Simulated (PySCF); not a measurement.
Electron correlation in At+ (astatine, charge +1)

[Xe] 4f14 5d10 6s1 6p5, high-spin 3P determinant (an excited configuration). All numbers are calculated (PySCF 2.14, a scalar-relativistic core potential, in aug-cc-pVTZ-PP with one added diffuse shell each of d, f type with ECP60MDF (6s5p5d3f, 67 functions)). Frozen: 5s2 5p6 5d10; 6 electrons correlated.

| level | correlation energy (mhartree) |
| --- | --- |
| CCSD | -187.38 |
| (T) | -45.24 |
| CCSD(T) | -232.62 |

Diagnostics: T1 = 0.033, D1 = 0.0695, largest double amplitude 0.315.

**Question.** Is a single reference adequate?

**Answer.** Not fully. Spin-orbit coupling, absent here, splits the open shell strongly. T1 exceeds 0.03, a sign that the reference determinant is poor. A double-excitation amplitude exceeds 0.15, a sign of near-degeneracy.
